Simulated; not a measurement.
Coulomb parameter of the 4d shell of the molybdenum ion Mo3+ in the model configuration [Kr] 4d2 5p1, as a second difference U = [E(n + 0.5) + E(n - 0.5) - 2 E(n)] / (0.5)^2 with all orbitals relaxed. "Bare": the charge of the atom changes with n. "Screened": the 5p shell takes up the change at fixed total charge, which measures U(4d,4d) + U(5p,5p) - 2 U(4d,5p). All-electron calculation, scalar-relativistic Kohn-Sham, r2SCAN, spin-unpolarised, spherical densities, finite nucleus; meta-GGA in the generalised Kohn-Sham scheme; Fermi nuclear charge, rms radius 4.4091 fm. Program: a radial shooting solver on a logarithmic mesh with Libxc functionals. Estimate both.

Answer. U(bare) = 12.964 eV, U(screened by 5p) = 2.077 eV, against the Slater integral F0(4d,4d) = 15.908 eV with frozen orbitals.

Time and hardware: 5 timed runs behind this took 0.09 s of wall time each, on one thread (processor not recorded).
